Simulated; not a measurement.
Values are calculated unless marked as measured or tabulated.
Species: Co4+. Configuration: [Ne] 3s2 3p4 3d5 4p2 (not the ground configuration). Level of theory: scalar-relativistic Kohn-Sham, exchange-only PBE, spin-unpolarised, spherical densities, finite nucleus; Fermi nuclear charge, rms radius 3.7875 fm (a radial shooting solver on a logarithmic mesh with Libxc functionals).

Radial electron density D(r) = 4 pi r^2 rho(r):

r (bohr),D(r) (e/bohr)
0.00463,3.079
0.005981,4.728
0.007788,7.196
0.01006,10.52
0.0131,14.98
0.01692,20.16
0.02204,25.76
0.02846,30.30
0.03677,32.59
0.04788,31.64
0.06185,28.30
0.08053,25.48
0.104,26.82
0.1355,32.41
0.175,36.44
0.2278,32.63
0.2943,22.53
0.3832,14.89
0.495,14.94
0.6446,16.39
0.8327,12.77
1.084,6.488
1.401,2.824
1.824,1.671
2.356,1.034
3.068,0.3654
3.963,0.06166
5.16,0.003435

D(r) has 3 maxima, at r = 0.0389, 0.179, 0.624 bohr, and minima at 0.0859, 0.429 bohr, inside which lie 2.12, 10.84 electrons.

The calculation behind this took 0.1 s on one thread of Arm Neoverse N1. The host was shared, so the time is rough.
